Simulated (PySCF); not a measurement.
Order these species by their calculated properties.

All species are isolated and taken at one optimised geometry, non-relativistic unless stated. Electronic properties by PySCF.

Dipoles, sizes and rotational constants follow the conformer. The torsions of the flexible species, by atom-mapped SMILES:
- `[CH3:1]/[CH:2]=[CH:3]/[P:4]=[CH:5]/[C:6]([F:7])([F:8])[F:9]`: C2–C3–P4–C5 180°, P4–C5–C6–F7 120°
- `[CH:1]#[C:2][CH2:3][P@@H:4]([CH3:5])=[S:6]`: C2–C3–P4–C5 55°
- `[CH3:1][C:2]1=[C:3]([C:4]([F:5])([F:6])[F:7])[P:8]1[CH3:9]`: C2–C3–C4–F5 113°
- `[CH3:1][C:2]([CH3:3])([CH3:4])[N:5]=[C:6]=[O:7]`: C1–C2–N5–C6 -61°
- `[CH:1]#[C:2][SiH2:3][O:4][SiH2:5][O:6][SiH3:7]`: C2–Si3–O4–Si5 -67°, Si3–O4–Si5–O6 -34°, O4–Si5–O6–Si7 9°
- `[F:1][P:2]([F:3])[PH:4][SiH3:5]`: F1–P2–P4–Si5 170°

The conformers of `FC(F)(F)C1=CCPC1` and `C[P@@]1(=S)CC=C(F)C1` aren't listed.

Problem. Rank by HOMO energy, lowest first (CAM-B3LYP/def2-SVPD at GFN2-xTB geometries).
A. `CC1=C(C(F)(F)F)P1C`
B. `FC(F)(F)C1=CCPC1`
C. `C1=C[C@H](F)C(=CC1)F`
D. `C#CC[P@@H](C)=S`
E. `C/C=C/P=C/C(F)(F)F`

Solution. C (-8.99 eV), B (-8.77 eV), E (-8.65 eV), A (-8.34 eV), D (-7.92 eV).

Problem. By how much do the two ends of that ranking differ?

Solution. By 1.07 eV, between `C#CC[P@@H](C)=S` and `FC1=CCC=C[C@@H]1F`.

Problem. Rank by dipole moment, lowest first (CAM-B3LYP/def2-SVPD at GFN2-xTB geometries).
A. `C/C=C/P=C/C(F)(F)F`
B. `FP(P[SiH3])F`
C. `C#C[SiH2]O[SiH2]O[SiH3]`
D. `C#CC[P@@H](C)=S`
E. `CC(C)(C)N=C=O`

Solution. C (0.92 D), B (2.76 D), E (3.35 D), D (4.28 D), A (5.09 D).

Problem. Rank by electronic spatial extent ⟨r²⟩ about the centre of nuclear charge, lowest first (CAM-B3LYP/def2-SVPD at GFN2-xTB geometries).
A. `C#CC[P@@H](C)=S`
B. `CC1=C(C(F)(F)F)P1C`
C. `CC(C)(C)N=C=O`
D. `C#C[SiH2]O[SiH2]O[SiH3]`
E. `FP(F)P[SiH3]`
F. `C/C=C/P=C/C(F)(F)F`

Solution. C (863 bohr²), E (916 bohr²), A (1052 bohr²), B (1464 bohr²), D (1694 bohr²), F (2164 bohr²).

Problem. Rank by static isotropic polarisability, highest first (CAM-B3LYP/def2-SVPD at GFN2-xTB geometries).
A. `CC1=C(C(F)(F)F)P1C`
B. `FC1=CCC=C[C@@H]1F`
C. `C/C=C/P=C/C(F)(F)F`
D. `O=C=NC(C)(C)C`
E. `C#CC[P@@H](C)=S`
F. `FC(F)(F)C1=CCPC1`
G. `C[P@@]1(=S)CC=C(F)C1`
H. `C#C[SiH2]O[SiH2]O[SiH3]`

Solution. G (101.5 au), H (98.6 au), C (96.0 au), E (93.5 au), A (85.9 au), F (81.8 au), D (69.8 au), B (67.6 au).

Problem. Rank by HOMO–LUMO gap, highest first (CAM-B3LYP/def2-SVPD at GFN2-xTB geometries).
A. `C/C=C/P=C/C(F)(F)F`
B. `CC(C)(C)N=C=O`
C. `FC1=CCC=C[C@@H]1F`
D. `FC(F)(F)C1=CCPC1`
E. `FP(F)P[SiH3]`
F. `CC1=C(C(F)(F)F)P1C`
G. `C[P@@]1(=S)CC=C(F)C1`

Solution. B (10.17 eV), C (9.60 eV), D (9.23 eV), G (8.74 eV), F (8.62 eV), E (8.52 eV), A (7.32 eV).

Problem. Give the two extremes of that set in kcal/mol.

Solution. `C/C=C/P=C/C(F)(F)F`: 169 kcal/mol; `CC(C)(C)N=C=O`: 234 kcal/mol.

Problem. Rank by smallest rotational constant, highest first (GFN2-xTB).
A. `CC(C)(C)N=C=O`
B. `P(=C\C(F)(F)F)/C=C/C`
C. `FC1=CCC=C[C@@H]1F`
D. `C#C[SiH2]O[SiH2]O[SiH3]`
E. `C#CC[P@@H](C)=S`

Solution. A (1.603 GHz), C (1.384 GHz), E (1.093 GHz), D (0.714 GHz), B (0.496 GHz).

Run times: 9 timed runs behind this (TDDFT CAM-B3LYP/def2-SVPD; inputs of 9 to 16 atoms) took 23 s to 2.5 min of wall time each (median 68 s), on one thread of various Arm Neoverse processors (where recorded). Some hosts were shared with other jobs, which can slow a run.
